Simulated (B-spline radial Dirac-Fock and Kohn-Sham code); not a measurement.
## L3 emission of Ac⁴⁺

System: Ac⁴⁺, configuration [Xe] 4f14 5d10 6s2 6p5.

These are calculated numbers from a B-spline atomic structure program; the model is a relativistic independent-particle model: LDA orbitals of the hole state, radiative multipoles to third order, Auger rates from the Coulomb interaction with a continuum orbital, Dirac-Fock energies.

| line | multipole | energy (eV) | rate (s⁻¹) | share (%) |
| --- | --- | --- | --- | --- |
| L3-M1 | E1 | 10861.1 | 2.02e+14 | 4.35 |
| L3-M2 | E2 | 11207.7 | 2.54e+12 | 0.0548 |
| L3-M3 | E2 | 11947.8 | 2.30e+12 | 0.0496 |
| L3-M4 | E1 | 12498.7 | 3.60e+14 | 7.75 |
| L3-M5 | E1 | 12649.2 | 3.16e+15 | 68.1 |
| L3-N1 | E1 | 14594.5 | 5.15e+13 | 1.11 |
| L3-N4 | E1 | 15189.8 | 7.03e+13 | 1.51 |
| L3-N5 | E1 | 15225.2 | 6.42e+14 | 13.8 |
| L3-N7 | E2 | 15562.5 | 4.50e+12 | 0.0968 |
| L3-O1 | E1 | 15592.3 | 1.28e+13 | 0.275 |
| L3-O4 | E1 | 15787.0 | 1.27e+13 | 0.273 |
| L3-O5 | E1 | 15793.2 | 1.16e+14 | 2.49 |
| L3-P1 | E1 | 15833.4 | 2.75e+12 | 0.0592 |

The listed lines hold 100.0 % of the radiative rate. The radiative width is 3.06 eV in the length form and 3.10 eV in the velocity form; the two differ because the transition energies are not eigenvalue differences of the potential that gave the orbitals.
